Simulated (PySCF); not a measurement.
One of the candidates below gave these computed data.

All candidates are C2H8N2Si2.

| technique | computed result |
| --- | --- |
| Rotational structure | rotational constants A, B, C: 2.748, 1.756, 1.200 GHz [PBE0-D3(BJ)/def2-SVP] |
| 13C NMR | chemical shifts (computed TMS as zero) by class: 117.8 (1 C), -2.3 (1 C) ppm [GIAO KT2/pcSseg-2] |
| Valence photoelectron | vertical ionisation energy: 9.65 eV [ΔSCF CAM-B3LYP/def2-SVPD] |
| NMR, other nuclei | isotropic shieldings of nuclei other than C and H, by class: -15 (1 N), 258 (1 N), 404 (1 Si), 421 (1 Si) ppm [GIAO KT2/pcSseg-2] |
| Polarisability | 90.9 au [CAM-B3LYP/def2-SVPD] |
| Triplet | lowest triplet excitation (Tamm–Dancoff): 5.43 eV [TDA CAM-B3LYP/def2-SVPD] |
| Dipole | 2.83 D [CAM-B3LYP/def2-SVPD] |

Gas-phase values; electronic properties from PySCF, density fitting. Levels stand in brackets. Geometry: PBE0-D3(BJ)/def2-SVP, one conformer, isolated molecule. NMR classes are plain means over equivalent atoms (diastereotopic ones count apart unless rotation or inversion swaps them), as if these changed places fast.

Question: Which candidate is it?
A. `C#C[SiH2]N[SiH2]N`
B. `N#CC[SiH2][SiH2]N`
C. `C=CN1[SiH2]N[SiH2]1`
D. `C[Si@@H](C#N)N[SiH3]`

Answer: B. It is `N#CC[SiH2][SiH2]N`. Numbering: `[N:1]#[C:2][CH2:3][SiH2:4][SiH2:5][NH2:6]`. Its formula, C2H8N2Si2, gives 2 degrees of unsaturation: 0 rings and 2 π bonds in the structure found. 2 carbons fall into 2 classes; from least to most shielded: nitrile carbon [C2] (117.8 ppm), sp3 carbon bound to silicon [C3] (-2.3 ppm). The other shieldings belong to: -15 ppm, nitrile nitrogen [N1]; 258 ppm, silicon-bound nitrogen [N6]; 404 ppm, SiH2 silicon [Si5]; 421 ppm, SiH2 silicon [Si4]. The first electron is taken from the HOMO, whose largest Löwdin shares are 0.47 on the silicon-bound nitrogen, 0.18 on an SiH2 silicon, 0.11 on an Si–H hydrogen and 0.10 on an SiH2 silicon. The optimised geometry has point group C1 and is an asymmetric top.

The others, at the same levels:
- `C=CN1[SiH2]N[SiH2]1` fails: its computed 13C shifts are 136.6 (1 C), 87.7 (1 C) ppm, vertical ionisation energy is 8.01 eV (against 9.65 eV) and lowest triplet excitation (Tamm–Dancoff) is 3.97 eV (against 5.43 eV).
- `C#C[SiH2]N[SiH2]N` fails: its computed 13C shifts are 91.3 (1 C), 87.7 (1 C) ppm, vertical ionisation energy is 9.42 eV (against 9.65 eV) and lowest triplet excitation (Tamm–Dancoff) is 4.92 eV (against 5.43 eV).
- `C[Si@@H](C#N)N[SiH3]` fails: its computed vertical ionisation energy is 10.08 eV (against 9.65 eV), lowest triplet excitation (Tamm–Dancoff) is 5.77 eV (against 5.43 eV) and static isotropic polarisability is 86.3 au (against 90.9 au).

Each candidate is one conformer, not necessarily the lowest. The conformers computed, where there is a choice (atom-mapped SMILES and torsion angles):
- `[N:1]#[C:2][CH2:3][SiH2:4][SiH2:5][NH2:6]`: C2–C3–Si4–Si5 -59°, C3–Si4–Si5–N6 5°, H–N6–Si5–Si4 58°, H–N6–Si5–Si4 -162°
- `[CH2:1]=[CH:2][N:3]1[SiH2:4][NH:5][SiH2:6]1`: C1–C2–N3–Si4 180°
- `[CH:1]#[C:2][SiH2:3][NH:4][SiH2:5][NH2:6]`: C2–Si3–N4–Si5 70°, Si3–N4–Si5–N6 -18°, H–N6–Si5–N4 -61°, H–N6–Si5–N4 137°
- `[CH3:1][Si@@H:2]([C:3]#[N:4])[NH:5][SiH3:6]`: C1–Si2–N5–Si6 144°

Wall-clock times with 14 atoms in the input: PBE0-D3(BJ)/def2-SVP geometry optimisation, 52 s; KT2/pcSseg-2 NMR shielding (3 runs), 58 to 82 s each; TDDFT CAM-B3LYP/def2-SVPD (4 runs), 65 s to 2.6 min each. They ran on one thread of various Arm Neoverse processors. The times give a sense of scale, and aren't a controlled comparison. The hosts were shared with other jobs.
